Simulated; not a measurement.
Reactions of CH8Si2Te (`C[Te][SiH2][SiH3]`).

Gas-phase electronic energies from the program, PBE0-D4/def2-TZVP geometries. CCSD(T)/CBS adds triple-zeta CCSD(T) − MP2 to the extrapolated MP2 energy (def2 sets, frozen cores). This one scheme is used for every species, atoms too. DFT in def2-TZVPP. B3LYP here is the variant with VWN-RPA as its local correlation; programs differ in this. No spin–orbit coupling; open shells (•) take unrestricted orbitals. Spin–orbit coupling would lower the free atoms: a little for C, Si; strongly for Te. def2 core potentials past Kr. For Te outer-core shells are correlated without core-valence functions, so the limit isn't a true one: a few kJ/mol of doubt a bond, and 10 to 20 or more in all where bonds break to atoms. One conformer a species, not always the lowest.

```tsv
reaction	ωB97M-V (kJ/mol)	B3LYP-D4 (kJ/mol)	PBE-D4 (kJ/mol)	PBE0-D4 (kJ/mol)	CCSD(T)/CBS(def2) (kJ/mol)
`C[Te][SiH2][SiH3]` + `O[SiH2]F` → `C[Te][SiH](O)F` + disilane	6	7	5	7	11
`C[Te][SiH2][SiH3]` → `C[SiH2][Te][SiH3]`	-102	-92	-87	-94	-95
`C[Te][SiH2][SiH3]` + CH₄ → dimethyl telluride + disilane	102	105	108	110	104
`C[Te][SiH2][SiH3]` → `[CH2]` (triplet) + `[SiH3][SiH2][TeH]`	442	436	450	438	445
`C[Te][SiH2][SiH3]` + H₂O → `C[Te][SiH2]O` + SiH₄	-85	-80	-59	-63	-75
`C[Te][SiH2][SiH3]` + trifluoromethane → `C[Te]C(F)(F)F` + disilane	110	112	111	122	119
`C[Te][SiH2][SiH3]` → C• + 8 H• + 2 Si• + Te•	3652	3665	3663	3643	3686
`C[Te][SiH2][SiH3]` → `[SiH2][SiH3]`• + `C[Te]`•	280	273	284	281	298
`C[Te][SiH2][SiH3]` + `NC(N)O` → `CNC(N)O` + `[SiH3][SiH2][TeH]`	27	30	32	29	34
`C[Te][SiH2][SiH3]` + `C=C1C=C1O` → `C=C1C=C1OC` + `[SiH3][SiH2][TeH]`	46	44	50	49	53
```

Largest T1 diagnostic: 0.015, for `[SiH2][SiH3]`•.

Wall times of runs on species here (3 to 13 atoms): PBE-D4/def2-TZVPP single point (20 runs), 0.25 to 16 s each; B3LYP-D4/def2-TZVPP single point (20 runs), 0.25 to 19 s each; PBE0-D4/def2-TZVP relaxation (20 runs), 0.8 s to 1.8 min each; PBE0-D4/def2-TZVP vibrational analysis (15 runs), 0.8 s to 3.5 min each. They ran on 2 to 4 threads of various AMD EPYC, Arm Neoverse and Intel Xeon processors (where recorded). Some hosts were shared, so the times are rough. The program was a development build.
